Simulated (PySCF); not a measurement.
C2H9FOSi2, SMILES [SiH2]([SiH2]F)CCO. Atoms are numbered in the order given.

```xyz
15

O     -1.3518    -1.3260     0.5559
C     -2.1218    -0.8295    -0.5339
C     -1.8128     0.6544    -0.6739
Si     0.0568     0.9791    -0.8619
Si     1.2174    -0.2696     0.7510
F      2.7507     0.3256     0.8150
H     -1.4156    -2.2889     0.5902
H     -3.2009    -0.9907    -0.3467
H     -1.8667    -1.3602    -1.4724
H     -2.1671     1.1869     0.2253
H     -2.3591     1.0753    -1.5339
H      0.3306     2.4395    -0.7146
H      0.4936     0.5600    -2.2308
H      1.3572    -1.7052     0.3798
H      0.6552    -0.1221     2.1201
```
Charge 0, spin multiplicity 1.

The structure is a stationary point at B3LYP-D3(BJ)/def2-SVP. The structure was generated by enumeration, and PubChem lists no compound with its InChIKey, so it may never have been made. One conformer was computed; it need not be the lowest.

Two levels are set side by side: PBE/pcSseg-1 (PySCF) and KT2/pcSseg-1 (PySCF). GIAO shifts against CFCl3 (¹⁹F), H2O (¹⁷O), TMS (²⁹Si), TMS (¹H), TMS (¹³C) at the same level; non-relativistic, no solvent, atoms listed together averaged. Differences are taken from unrounded values.

| quantity | KT2 | PBE | PBE minus KT2 |
|---|---|---|---|
| δ(¹⁷O) of O1 (ppm) | 50.0 | 55.1 | 5.0 |
| δ(¹³C) of C2 (ppm) | 67.0 | 68.3 | 1.3 |
| δ(¹³C) of C3 (ppm) | 16.4 | 16.6 | 0.2 |
| δ(²⁹Si) of Si4 (ppm) | -74.1 | -74.7 | -0.6 |
| δ(²⁹Si) of Si5 (ppm) | -8.3 | -9.8 | -1.5 |
| δ(¹⁹F) of F6 (ppm) | -255.1 | -245.1 | 10.0 |
| δ(¹H) of H7 (ppm) | 0.83 | 0.77 | -0.06 |
| δ(¹H) of H10, H11 (ppm) | 1.47 | 1.44 | -0.02 |
| δ(¹H) of H14, H15 (ppm) | 5.61 | 5.65 | 0.05 |

Rough cost on one machine, each run with all the roots and properties that it gave: KT2 against PBE within a factor of 2.
